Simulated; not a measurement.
Pr10+, configuration [Kr] 4d10 5s1.75 5p1 5d0.25 (fractional occupations, a model configuration).

Method: Dirac Kohn-Sham, PBEsol, spin-unpolarised, spherical densities, finite nucleus; open shells fill j = l - 1/2 first; Fermi nuclear charge, rms radius 4.8919 fm; computed with a radial shooting solver on a logarithmic mesh with Libxc functionals.

Energy parts (Ry):
part                       energy
total                 -18424.8991
kinetic                19819.8253
electron-nucleus      -44352.6320
Hartree                 6522.3293
exchange-correlation    -414.4217

Orbitals (lengths in bohr, moments of r in powers of bohr; <r^-3> diverges for s and p1/2; r(max) is where P^2 peaks):
orbital,occ.,eigenvalue (Ry),<r>,r(max),<r^-3>,small-component weight
1s1/2,2,-3081.559,0.02410,0.01542,-,4.78e-02
2s1/2,2,-506.1366,0.1026,0.08744,-,1.04e-02
2p1/2,2,-479.1127,0.08607,0.06652,-,1.04e-02
2p3/2,4,-443.6982,0.09238,0.07187,7505,9.79e-03
3s1/2,2,-119.1813,0.2721,0.2494,-,3.21e-03
3p1/2,2,-107.6794,0.2617,0.2362,-,3.15e-03
3p3/2,4,-100.6618,0.2740,0.2477,1529,2.97e-03
3d3/2,4,-80.55814,0.2452,0.1987,251.7,2.85e-03
3d5/2,6,-79.04626,0.2491,0.2019,228.1,2.80e-03
4s1/2,2,-33.39099,0.6151,0.5764,-,1.02e-03
4p1/2,2,-29.04599,0.6300,0.5837,-,9.58e-04
4p3/2,4,-27.47150,0.6558,0.6077,344.8,9.01e-04
4d3/2,4,-20.28043,0.6941,0.6216,48.78,7.66e-04
4d5/2,6,-19.99263,0.7026,0.6292,43.88,7.52e-04
5s1/2,1.75,-12.91013,1.291,1.237,-,3.19e-04
5p1/2,1,-11.41855,1.367,1.305,-,2.90e-04
5p3/2,0,-11.03983,1.411,1.350,83.91,2.77e-04
5d3/2,0.25,-8.68041,1.595,1.520,11.28,2.26e-04
5d5/2,0,-8.61371,1.607,1.533,10.23,2.24e-04

The highest occupied level is 5d3/2 at -118.10 eV. The configuration is held as typed, so some empty levels lie below it. The electron density at the nucleus is 4.165e+05 e/bohr^3.

Cost: the run behind this took 0.12 s of wall time on one thread (processor not recorded).
